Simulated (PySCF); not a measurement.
From one molecule to another.

First species: C5H5FO3.
InChI=1S/C5H5FO3/c1-8-3-2-4(6)9-5(3)7/h2-3H,1H3/t3-/m0/s1

Second species: C₈H₁₁ClO.
Geometry (GFN2-xTB, Å), atoms numbered from 1 in this order:
```
atom  x, y, z in Å
C1     2.468   -0.444   -1.213
C2     1.635    0.365   -0.578
C3     0.476   -0.063    0.239
C4     0.476   -1.518    0.650
C5    -0.147    0.949    1.146
C6    -0.910    0.561   -0.099
C7    -2.144   -0.306    0.007
C8    -0.896    1.557   -1.177
O9    -0.265    2.564   -1.244
Cl10  -1.954    1.134   -2.541
H11    2.373   -1.516   -1.197
H12    3.290   -0.050   -1.784
H13    1.780    1.434   -0.644
H14    1.465   -1.785    1.016
H15    0.236   -2.161   -0.195
H16   -0.240   -1.708    1.443
H17   -0.550    0.620    2.091
H18    0.279    1.942    1.167
H19   -2.201   -0.775    0.984
H20   -2.144   -1.084   -0.754
H21   -3.036    0.302   -0.128
```

Levels: PBE0/pcSseg-1 for dipole moment, HOMO energy, LUMO energy and HOMO–LUMO gap; GFN2-xTB for rotational constant A and rotational constant C. Geometries: GFN2-xTB. Each species is one conformer at its optimised geometry, gas phase, non-relativistic unless stated. Electronic properties by PySCF.

Dipoles, sizes and rotational constants follow the conformer. The torsions of the flexible species, by atom-mapped SMILES:
- `[CH3:1][O:2][C@H:3]1[CH:4]=[C:5]([F:6])[O:7][C:8]1=[O:9]`: C1–O2–C3–C4 173°
- `[CH2:1]=[CH:2][C@@:3]1([CH3:4])[CH2:5][C@@:6]1([CH3:7])[C:8](=[O:9])[Cl:10]`: C1–C2–C3–C4 16°, C5–C6–C8–O9 8°

```csv
property,column X,column Y
dipole moment,2.67 D,3.60 D
HOMO energy,-7.63 eV,-7.35 eV
LUMO energy,-1.20 eV,-1.05 eV
HOMO–LUMO gap,6.43 eV,6.30 eV
rotational constant A,3.342 GHz,1.602 GHz
rotational constant C,0.932 GHz,0.766 GHz
```

(1) Which column belongs to which species?

(2) How does each property change from the first species to the second?

Results:

(1) Column X is the first species and column Y the second. The first has 14 atoms and 68 electrons, the second 21 and 84.

(2) dipole moment +0.93 D; HOMO energy +0.28 eV; LUMO energy +0.15 eV; HOMO–LUMO gap -0.13 eV; rotational constant A -1.740 GHz; rotational constant C -0.166 GHz.

On the first: A dipole of 2.67 D is allowed in C1, and pure rotational transitions are dipole-allowed. In atomic units the dipole is 1.05 e·bohr (1 au = 2.5417 D).

On the second: In atomic units the dipole is 1.42 e·bohr (1 au = 2.5417 D).

Time and hardware: of two timed runs behind this (PBE0/pcSseg-1 NMR shielding; inputs of 14 to 21 atoms), the shorter took 24 s of wall time and the longer 2.8 min, on one thread (processor not recorded).
